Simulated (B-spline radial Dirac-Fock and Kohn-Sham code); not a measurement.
The computed values come from a radial finite-basis atomic code: ΔSCF Dirac-Fock with Breit, self-energy and vacuum polarisation, finite nucleus, configuration average. Free atoms and ions in their tabulated ground configurations, energies from the vacuum level.

Question: Order these levels by binding energy, lowest first.
A. Pu⁷⁺ 4f7/2
B. K 2p3/2
C. Tb⁺ 4s
D. Nd⁶⁺ 4s
E. Mn⁴⁺ 2p3/2
F. Rh⁺ 3p1/2

Answer: B (300.3 eV), C (414.4 eV), D (421.1 eV), A (529.9 eV), F (541.3 eV), E (720.5 eV).
